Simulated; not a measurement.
The gradient vanishes at this geometry of GeCH6.

```xyz
8

Ge     0.0000     0.0000    -0.9250
C      0.0000     0.0000     1.0518
H      1.4483     0.0000    -1.4749
H     -0.7242     1.2543    -1.4748
H     -0.7242    -1.2543    -1.4748
H      1.0286     0.0000     1.4325
H     -0.5143     0.8908     1.4326
H     -0.5143    -0.8908     1.4326
```
Charge 0, spin multiplicity 1.

Q: Minimum or saddle, according to PBE/def2-TZVP, restricted?

A: First-order saddle, 156i cm⁻¹. Modes (cm⁻¹): 156i, 507, 507, 580, 811, 811, 818, 864, 864, 1224, 1419, 1419, 2075, 2082, 2082, 2997, 3084, 3084. The lowest imaginary mode moves mainly H6, H7, H8, H4, H5. Stepping along it and relaxing lowers the energy by 4.14 kJ/mol: the network is kept, and the end is three-dimensional, 7 bonds (1 C with 4 neighbours, 1 Ge with 4 neighbours), SMILES [CH3][GeH3] (that point against this one: another conformation, H–C–Ge–H torsions 60° against 0/120°), and the point group is then C3v (minimum).
